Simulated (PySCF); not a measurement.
A mixed set of molecules. Computed with TDDFT B3LYP/def2-SVPD, vertical, gas phase, core orbitals frozen in the response (PySCF 2.14.0, density-fitted response routines). Geometries: GFN2-xTB; one conformer of each isolated species. Triplets are in the Tamm–Dancoff approximation.

Task: Rank by computed lowest singlet excitation energy, lowest first.
A. `C#CCS`
B. `C(#C)c1pcccc1`
C. `O[C@@H](C(F)F)[C@@H](F)CF`
D. `C=N[SiH]1CC1`
E. `C#C[P@@](=O)(O)C1CC1`
F. `O=CN[SiH]1CC1`
G. `[SiH3]NC1C=C1`
H. `COC[C@H](F)C(F)(F)F`

Result: D (4.10 eV), B (4.27 eV), G (4.58 eV), A (5.17 eV), F (5.37 eV), E (6.10 eV), H (7.12 eV), C (7.39 eV).

```
                   SMILES  S1 (eV)  f (S1)  first f ≥ 0.01 (nm)  α (au)  gap (eV)  LUMO (eV)    S1 mainly
             C=N[SiH]1CC1     4.10   0.001                  270    76.4      4.95      -1.27  H-1→L (99%)
              C#Cc1ccccp1     4.27   0.029                  290   108.0      4.68      -2.03    H→L (34%)
            [SiH3]NC1C=C1     4.58   0.013                  271    68.9      5.73      -0.40    H→L (98%)
                    C#CCS     5.17   0.003                  216    57.0      6.41      -0.43    H→L (94%)
            O=CN[SiH]1CC1     5.37   0.025                  231    72.7      6.26      -0.34    H→L (82%)
     C#C[P@@](=O)(O)C1CC1     6.10   0.000                  177    83.4      7.51      -0.61    H→L (47%)
      COC[C@H](F)C(F)(F)F     7.12   0.026                  174    59.2      8.15       0.25    H→L (97%)
O[C@@H](C(F)F)[C@@H](F)CF     7.39   0.009                  144    57.4      8.58       0.11    H→L (96%)
```

H and L stand for HOMO and LUMO.

Mean S1 by what the SMILES shows (count): single bonds only 7.25 eV (2); a double or triple bond but no aromatic ring 5.06 eV (5).

- `C=N[SiH]1CC1`: Löwdin shares by element: HOMO carbon 47% or more, silicon 26%, nitrogen 6% (atoms not listed hold the other 21%); LUMO carbon 40% or more, nitrogen 31%, silicon 6%, hydrogen 6% or more (atoms not listed hold the other 17%).
- `C#Cc1ccccp1`: Löwdin shares by element: HOMO carbon 50% or more, phosphorus 19% (atoms not listed hold the other 31%); LUMO carbon 39% or more, phosphorus 32% (atoms not listed hold the other 29%).
- `[SiH3]NC1C=C1`: Löwdin shares by element: HOMO nitrogen 47%, carbon 24% or more, silicon 8% (atoms not listed hold the other 21%); LUMO carbon 74% or more, hydrogen 14% or more.
- `C#CCS`: Löwdin shares by element: HOMO sulfur 74%, carbon 13% or more, hydrogen 6% or more; LUMO sulfur 46%, carbon 42%.
- `O=CN[SiH]1CC1`: Löwdin shares by element: HOMO carbon 50% or more, silicon 26%, nitrogen 5% (atoms not listed hold the other 19%); LUMO carbon 37% or more, oxygen 25%, nitrogen 15%, hydrogen 7% or more (atoms not listed hold the other 16%).
- `C#C[P@@](=O)(O)C1CC1`: Löwdin shares by element: HOMO oxygen 49% or more, carbon 37% or more, phosphorus 6%; LUMO carbon 59% or more, phosphorus 12%, oxygen 8% or more (atoms not listed hold the other 22%).
- `COC[C@H](F)C(F)(F)F`: Löwdin shares by element: HOMO oxygen 62%, carbon 19% or more, hydrogen 5% or more; LUMO carbon 39% or more, hydrogen 18% or more (atoms not listed hold the other 43%).
- `O[C@@H](C(F)F)[C@@H](F)CF`: Löwdin shares by element: HOMO oxygen 58%, carbon 21% or more, hydrogen 6% or more; LUMO oxygen 30%, hydrogen 17% or more, fluorine 14% or more, carbon 8% or more (atoms not listed hold the other 31%).

Time and hardware: 8 timed runs behind this (TDDFT B3LYP/def2-SVPD; inputs of 8 to 15 atoms) took 6 to 74 s of wall time each (median 41 s), on one thread of Arm Neoverse N1 or Arm Neoverse V2 (where recorded). Some hosts were shared with other jobs, which can slow a run.
